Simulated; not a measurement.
Final energies of NbN in kcal/mol relative to the state "triplet", each level at its own relaxed geometry (unnamed code in def2-TZVP with def2 ECPs; open shells unrestricted; singlets unrestricted at PBE, unrestricted at r2SCAN, unrestricted at B3LYP (VWN5), unrestricted at PBE0). These are local relaxations, not a global search.

A dagger marks a broken-symmetry M_S = 0 solution, which mixes the singlet with higher spin states; where it is the zero, the whole column rests on it.

The multiplicity alone is fixed; the levels may sit in different spatial states of the open shells. CCSD(T) was run as well and is left out as doubtful (T1 = 0.060).

The structure taken as zero, at PBE0/def2-TZVP with def2 ECPs:

```xyz
2

Nb    -0.0050    -0.0105    -0.8222
N      0.0050     0.0105     0.8222
```
Charge 0, spin multiplicity 3.

| state | ends at PBE0 as | PBE | r2SCAN | B3LYP (VWN5) | PBE0 |
|---|---|---|---|---|---|
| quintet | bonds of the start (C∞v) | 50.8 | 46.5 | 48.7 | ? |
| triplet | bonds of the start (C∞v) | 0.0 | 0.0 | 0.0 | 0.0 |
| singlet | bonds of the start (C∞v) | 5.8† | 7.8† | 6.5† | 8.7† |

**Question.** Estimate the withheld PBE0 energies.

**Answer.** 
- quintet, PBE0: 46.9

Spin–orbit coupling is left out, which matters for heavy atoms.
singlet at PBE0: With <S²> = 1.00, this M_S = 0 solution mixes singlet and triplet and is not a pure singlet.
